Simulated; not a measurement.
All-electron atom: neutral tennessine in [Rn] 5f14 6d10 7s2 7p5 (a chosen configuration; the ground configuration is not known).

All-electron calculation, Dirac Kohn-Sham, HCTH/407, spin-unpolarised, spherical densities, finite nucleus; open shells are shared between the two j in proportion to 2j + 1; Fermi nuclear charge, rms radius 6.13 fm (estimated from 0.836 A^(1/3) + 0.57 fm). Program: a radial shooting solver on a logarithmic mesh with Libxc functionals.

Energy parts (hartree):
| part | energy |
|---|---|
| total | -53547.8278 |
| kinetic | 80791.2667 |
| electron-nucleus | -152288.2053 |
| Hartree | 18741.8884 |
| exchange-correlation | -792.7776 |

Orbitals (lengths in bohr, moments of r in powers of bohr; <r^-3> diverges for s and p1/2):
[
 {"orbital": "1s1/2", "occ.": "2", "eigenvalue (hartree)": "-7943.076", "<1/r>": "209.4", "<r^4>": "4.671e-08", "<r^-3>": "-"},
 {"orbital": "2s1/2", "occ.": "2", "eigenvalue (hartree)": "-1651.935", "<1/r>": "57.18", "<r^4>": "5.391e-06", "<r^-3>": "-"},
 {"orbital": "2p1/2", "occ.": "2", "eigenvalue (hartree)": "-1618.869", "<1/r>": "58.84", "<r^4>": "2.685e-06", "<r^-3>": "-"},
 {"orbital": "2p3/2", "occ.": "4", "eigenvalue (hartree)": "-1103.641", "<1/r>": "30.32", "<r^4>": "9.584e-06", "<r^-3>": "88090"},
 {"orbital": "3s1/2", "occ.": "2", "eigenvalue (hartree)": "-447.8679", "<1/r>": "19.71", "<r^4>": "0.0001971", "<r^-3>": "-"},
 {"orbital": "3p1/2", "occ.": "2", "eigenvalue (hartree)": "-429.8348", "<1/r>": "20.01", "<r^4>": "0.0001551", "<r^-3>": "-"},
 {"orbital": "3p3/2", "occ.": "4", "eigenvalue (hartree)": "-304.2192", "<1/r>": "12.44", "<r^4>": "0.0003862", "<r^-3>": "24500"},
 {"orbital": "3d3/2", "occ.": "4", "eigenvalue (hartree)": "-274.1213", "<1/r>": "12.34", "<r^4>": "0.0002296", "<r^-3>": "4458"},
 {"orbital": "3d5/2", "occ.": "6", "eigenvalue (hartree)": "-253.9592", "<1/r>": "11.33", "<r^4>": "0.0002861", "<r^-3>": "2840"},
 {"orbital": "4s1/2", "occ.": "2", "eigenvalue (hartree)": "-131.2549", "<1/r>": "8.313", "<r^4>": "0.003680", "<r^-3>": "-"},
 {"orbital": "4p1/2", "occ.": "2", "eigenvalue (hartree)": "-121.9876", "<1/r>": "8.311", "<r^4>": "0.003469", "<r^-3>": "-"},
 {"orbital": "4p3/2", "occ.": "4", "eigenvalue (hartree)": "-85.62083", "<1/r>": "5.748", "<r^4>": "0.007540", "<r^-3>": "7342"},
 {"orbital": "4d3/2", "occ.": "4", "eigenvalue (hartree)": "-70.81596", "<1/r>": "5.584", "<r^4>": "0.007006", "<r^-3>": "1320"},
 {"orbital": "4d5/2", "occ.": "6", "eigenvalue (hartree)": "-65.25055", "<1/r>": "5.222", "<r^4>": "0.008366", "<r^-3>": "807.2"},
 {"orbital": "4f5/2", "occ.": "6", "eigenvalue (hartree)": "-45.87221", "<1/r>": "5.017", "<r^4>": "0.006580", "<r^-3>": "223.0"},
 {"orbital": "4f7/2", "occ.": "8", "eigenvalue (hartree)": "-44.20854", "<1/r>": "4.883", "<r^4>": "0.007143", "<r^-3>": "199.9"},
 {"orbital": "5s1/2", "occ.": "2", "eigenvalue (hartree)": "-35.93632", "<1/r>": "3.848", "<r^4>": "0.05142", "<r^-3>": "-"},
 {"orbital": "5p1/2", "occ.": "2", "eigenvalue (hartree)": "-31.62048", "<1/r>": "3.769", "<r^4>": "0.05466", "<r^-3>": "-"},
 {"orbital": "5p3/2", "occ.": "4", "eigenvalue (hartree)": "-20.83789", "<1/r>": "2.777", "<r^4>": "0.1162", "<r^-3>": "2173"},
 {"orbital": "5d3/2", "occ.": "4", "eigenvalue (hartree)": "-14.45087", "<1/r>": "2.582", "<r^4>": "0.1466", "<r^-3>": "358.8"},
 {"orbital": "5d5/2", "occ.": "6", "eigenvalue (hartree)": "-12.97640", "<1/r>": "2.432", "<r^4>": "0.1757", "<r^-3>": "214.8"},
 {"orbital": "6s1/2", "occ.": "2", "eigenvalue (hartree)": "-7.51515", "<1/r>": "1.755", "<r^4>": "0.7885", "<r^-3>": "-"},
 {"orbital": "6p1/2", "occ.": "2", "eigenvalue (hartree)": "-5.83590", "<1/r>": "1.655", "<r^4>": "0.9835", "<r^-3>": "-"},
 {"orbital": "5f5/2", "occ.": "6", "eigenvalue (hartree)": "-5.31583", "<1/r>": "2.098", "<r^4>": "0.3106", "<r^-3>": "46.87"},
 {"orbital": "5f7/2", "occ.": "8", "eigenvalue (hartree)": "-4.97688", "<1/r>": "2.043", "<r^4>": "0.3409", "<r^-3>": "41.36"},
 {"orbital": "6p3/2", "occ.": "4", "eigenvalue (hartree)": "-3.30479", "<1/r>": "1.233", "<r^4>": "2.397", "<r^-3>": "481.8"},
 {"orbital": "6d3/2", "occ.": "4", "eigenvalue (hartree)": "-1.27954", "<1/r>": "1.005", "<r^4>": "5.701", "<r^-3>": "58.60"},
 {"orbital": "6d5/2", "occ.": "6", "eigenvalue (hartree)": "-1.04650", "<1/r>": "0.9353", "<r^4>": "7.493", "<r^-3>": "33.25"},
 {"orbital": "7s1/2", "occ.": "2", "eigenvalue (hartree)": "-0.89322", "<1/r>": "0.7025", "<r^4>": "22.78", "<r^-3>": "-"},
 {"orbital": "7p1/2", "occ.": "1.66667", "eigenvalue (hartree)": "-0.46935", "<1/r>": "0.5961", "<r^4>": "46.15", "<r^-3>": "-"},
 {"orbital": "7p3/2", "occ.": "3.33333", "eigenvalue (hartree)": "-0.17832", "<1/r>": "0.4022", "<r^4>": "226.4", "<r^-3>": "44.22"}
]

The highest occupied level is 7p3/2 at -4.852 eV. The electron density at the nucleus is 5.543e+07 e/bohr^3. The density falls to 0.001 e/bohr^3 at r = 4.90 bohr.

Run time: the run behind this took 0.25 s (wall time) on one thread (processor not recorded).
